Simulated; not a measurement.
Results of a calculation; reference values are marked as such.
Initial-state core-level shifts of the americium ion Am+ when its valence configuration changes from [Rn] 5f7 7s1. Code: a radial shooting solver on a logarithmic mesh with Libxc functionals. Model: scalar-relativistic Kohn-Sham, PBE, spin-polarised, spherical densities, point nucleus; open shells are filled with parallel spins first (spin-orbit coupling, left out, can overturn this in heavy ions). Shifts are changes of the shell-averaged eigenvalues in eV (positive: less bound).

valence               1s       2s       3s      6p
5f6.5 7s1.5       -2.949   -3.073   -3.196  -2.002
5f6 7s2           -6.116   -6.383   -6.647  -4.046
5f6 7s1 7p1       -7.492   -7.757   -8.025  -5.314
5f5.5 7s2 7p0.5  -10.204  -10.629  -11.053  -6.796
5f7 7p1           -1.488   -1.469   -1.454  -1.519
5f8               +4.300   +4.492   +4.680  +3.012
5f6 6d1 7p1       -6.139   -6.346   -6.647  -3.986
5f6 7s0.5 7p1.5   -8.213   -8.471   -8.734  -6.018
5f6 6d1 7s1       -4.655   -4.878   -5.185  -2.513

Cost: 10 timed runs behind this needed 0.58 to 0.84 s of wall time each (median 0.67 s), on one thread (processor not recorded).
